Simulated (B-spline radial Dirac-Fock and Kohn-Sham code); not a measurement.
Elastic scattering of 771 eV electrons by the free livermorium atom

Method: relativistic (Dirac) partial waves in the static field of the Dirac-Fock atom with Furness-McCarthy exchange, without polarisation or absorption potentials. Computed with an atomic code on a B-spline grid.

Input file task.json (cfg lists n, l and occupation; rrms is the nuclear radius in fm):

```json
{"items": [{
  "Z": 116,
  "q": 0,
  "cfg": [[1, 0, 2], [2, 0, 2], [2, 1, 6], [3, 0, 2], [3, 1, 6], [3, 2, 10], [4, 0, 2], [4, 1, 6], [4, 2, 10], [4, 3, 14], [5, 0, 2], [5, 1, 6], [5, 2, 10], [5, 3, 14], [6, 0, 2], [6, 1, 6], [6, 2, 10], [7, 0, 2], [7, 1, 4]],
  "A": 293,
  "rrms": 6.1226,
  "do": "elastic",
  "energies": [[771.0, 0]],
  "theta": [5, 10, 15, 20, 25, 30, 35, 40, 45, 50, 55, 60, 65, 70, 75, 80, 85, 90, 95, 100, 105, 110, 115, 120, 125, 130, 135, 140, 145, 150, 155, 160, 165, 170, 175]
}]}
```

Command: `python xray2_run.py task.json out`

| θ (°) | dσ/dΩ (a₀²/sr) | Sherman function |
| --- | --- | --- |
| 5 | 112 | -0.002 |
| 10 | 26.8 | -0.008 |
| 15 | 6.86 | -0.012 |
| 20 | 2.98 | 0.022 |
| 25 | 2.25 | 0.069 |
| 30 | 1.80 | 0.087 |
| 35 | 1.16 | 0.079 |
| 40 | 0.526 | 0.016 |
| 45 | 0.163 | -0.308 |
| 50 | 0.156 | -0.386 |
| 55 | 0.382 | -0.064 |
| 60 | 0.612 | 0.056 |
| 65 | 0.669 | 0.129 |
| 70 | 0.516 | 0.207 |
| 75 | 0.261 | 0.342 |
| 80 | 0.0610 | 0.647 |
| 85 | 0.0260 | -0.911 |
| 90 | 0.152 | -0.525 |
| 95 | 0.337 | -0.338 |
| 100 | 0.453 | -0.266 |
| 105 | 0.426 | -0.243 |
| 110 | 0.278 | -0.259 |
| 115 | 0.104 | -0.357 |
| 120 | 0.00849 | -0.823 |
| 125 | 0.0377 | 0.379 |
| 130 | 0.155 | 0.167 |
| 135 | 0.266 | 0.110 |
| 140 | 0.285 | 0.092 |
| 145 | 0.194 | 0.097 |
| 150 | 0.0602 | 0.146 |
| 155 | 0.00194 | -0.924 |
| 160 | 0.117 | -0.091 |
| 165 | 0.418 | -0.037 |
| 170 | 0.814 | -0.018 |
| 175 | 1.15 | -0.008 |

The total elastic cross section is 14.9 a₀², the first transport cross section 3.31 a₀² and the second, weighted with (3/2) sin²θ, 4.21 a₀². The mean deflection is ⟨1 − cos θ⟩ = 0.222, and 10 % of the collisions scatter beyond 90°.

On this grid of angles the cross section has minima near 50°, 85°, 120°, 155°, from interference among the few low partial waves with large phase shifts.
